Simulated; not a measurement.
Gas-phase electronic energies from the program, PBE0-D4/def2-TZVP geometries. CBS: MP2 limit from def2 TZ/QZ plus the TZ coupled-cluster correction, frozen cores. This one scheme is used for every species. DFT in def2-TZVPP. B3LYP here is the variant with VWN-RPA as its local correlation; programs differ in this. One conformer a species, not always the lowest.

`C=COCCCC` + `[OH][AlH2]` → `C=C[O][AlH2]` + `CCCCO`  (substitution at a C–O bond)

`C=COCCCC`:

```xyz
19

C     2.332    1.620    1.259
C     2.205    1.062    0.057
O     1.346    0.105   -0.326
C     0.450   -0.381    0.655
C    -0.438   -1.425    0.021
C    -1.277   -0.916   -1.145
C    -2.256    0.184   -0.769
H     3.082    2.386    1.397
H     1.726    1.348    2.112
H     2.834    1.359   -0.776
H    -0.137    0.455    1.055
H     1.021   -0.812    1.488
H    -1.094   -1.820    0.806
H     0.188   -2.258   -0.314
H    -0.610   -0.560   -1.935
H    -1.828   -1.763   -1.567
H    -1.742    1.089   -0.436
H    -2.880    0.462   -1.621
H    -2.922   -0.136    0.039
```

`[OH][AlH2]`:

Cartesian coordinates in Å:
```
O -0.465 -1.083 -0.303
Al 0.365 0.324 0.152
H -1.387 -1.092 -0.552
H -0.398 1.713 0.175
H 1.885 0.138 0.529
```

`C=C[O][AlH2]`:

```xyz
9

C    -1.018   -0.730    1.480
C    -0.037   -0.328    0.683
O    -0.246    0.236   -0.519
Al    0.768    0.848   -1.739
H    -0.783   -1.177    2.436
H    -2.057   -0.621    1.194
H     1.007   -0.440    0.978
H     0.035    1.425   -3.006
H     2.331    0.788   -1.507
```

`CCCCO`:

```xyz
15

C     1.031    1.501   -1.143
C     0.133    0.293   -0.933
C     0.044   -0.131    0.524
C    -0.862   -1.328    0.733
O    -0.906   -1.766    2.075
H     0.664    2.366   -0.583
H     1.082    1.784   -2.197
H     2.050    1.297   -0.803
H    -0.872    0.513   -1.311
H     0.504   -0.548   -1.531
H    -0.327    0.710    1.125
H     1.041   -0.373    0.908
H    -0.492   -2.181    0.157
H    -1.872   -1.102    0.360
H    -1.217   -1.036    2.618
```

```json
{"level": "PBE0-D4", "ΔE (kJ/mol)": "21.4", "difference from CCSD(T)/CBS": "-2.5"}
{"level": "ωB97X-V", "ΔE (kJ/mol)": "22.8", "difference from CCSD(T)/CBS": "-1.1"}
{"level": "ωB97M-V", "ΔE (kJ/mol)": "23.4", "difference from CCSD(T)/CBS": "-0.5"}
{"level": "B2PLYP", "ΔE (kJ/mol)": "20.1", "difference from CCSD(T)/CBS": "-3.8"}
{"level": "PBE0", "ΔE (kJ/mol)": "17.5", "difference from CCSD(T)/CBS": "-6.4"}
{"level": "B3LYP", "ΔE (kJ/mol)": "14.6", "difference from CCSD(T)/CBS": "-9.3"}
{"level": "HF/def2-TZVPP", "ΔE (kJ/mol)": "8.8", "difference from CCSD(T)/CBS": "-15.1"}
{"level": "MP2/def2-TZVPP", "ΔE (kJ/mol)": "28.1", "difference from CCSD(T)/CBS": "4.2"}
{"level": "CCSD/def2-TZVPP", "ΔE (kJ/mol)": "21.2", "difference from CCSD(T)/CBS": "-2.7"}
{"level": "CCSD(T)/def2-TZVPP", "ΔE (kJ/mol)": "23.9", "difference from CCSD(T)/CBS": "0.0"}
{"level": "HF/def2-QZVPP", "ΔE (kJ/mol)": "8.4", "difference from CCSD(T)/CBS": "-15.5"}
{"level": "MP2/def2-QZVPP", "ΔE (kJ/mol)": "27.9", "difference from CCSD(T)/CBS": "4.0"}
{"level": "SCS-MP2/def2-QZVPP", "ΔE (kJ/mol)": "23.4", "difference from CCSD(T)/CBS": "-0.5"}
{"level": "HF/CBS(def2)", "ΔE (kJ/mol)": "8.3", "difference from CCSD(T)/CBS": "-15.6"}
{"level": "MP2/CBS(def2)", "ΔE (kJ/mol)": "28.1", "difference from CCSD(T)/CBS": "4.2"}
{"level": "CCSD/CBS(def2)", "ΔE (kJ/mol)": "21.3", "difference from CCSD(T)/CBS": "-2.6"}
{"level": "CCSD(T)/CBS", "ΔE (kJ/mol)": "23.9", "difference from CCSD(T)/CBS": "0"}
```

Largest T1 diagnostic among the species: 0.013.

The D4 term adds +6.3 kJ/mol with B3LYP and +3.8 kJ/mol with PBE0; it sums over pairs of atoms, weighted by their polarisabilities, and B3LYP, whose exchange is more repulsive, gets the larger term. In def2-TZVPP, CCSD(T) changes the Hartree–Fock value by +15.0 kJ/mol (the triples alone add +2.7 kJ/mol) and MP2 changes it by +19.2 kJ/mol.

CCSD(T)/CBS has its own doubt, a few kJ/mol and more with outer-core shells, so smaller differences from it don't rank the levels.

Wall times of runs on species here (5 to 19 atoms): PBE0-D4/def2-TZVPP single point (4 runs), 0.7 to 14 s each on 2 to 4 threads, plus one NVIDIA H100 GPU for one of the runs; B97M-V/def2-TZVPP single point (3 runs), 1.9 to 11 s each on 2 to 4 threads; wB97M-V/def2-TZVPP single point (4 runs), 2.8 to 14 s each on 2 to 4 threads, plus one NVIDIA H100 GPU for one of the runs; PBE0-D4/def2-TZVP relaxation (4 runs), 2.9 to 37 s each on 2 to 4 threads, plus one NVIDIA H100 GPU for one of the runs; CCSD(T)/def2-QZVPP single point, 30 s on 2 threads; PBE0-D4/def2-TZVP vibrational analysis (3 runs), 22 s to 3.7 min each on 2 to 4 threads. They ran on AMD EPYC 7R13 or Arm Neoverse V1 (where recorded). Some hosts and some GPUs were shared, so the times are rough. The program was a development build.
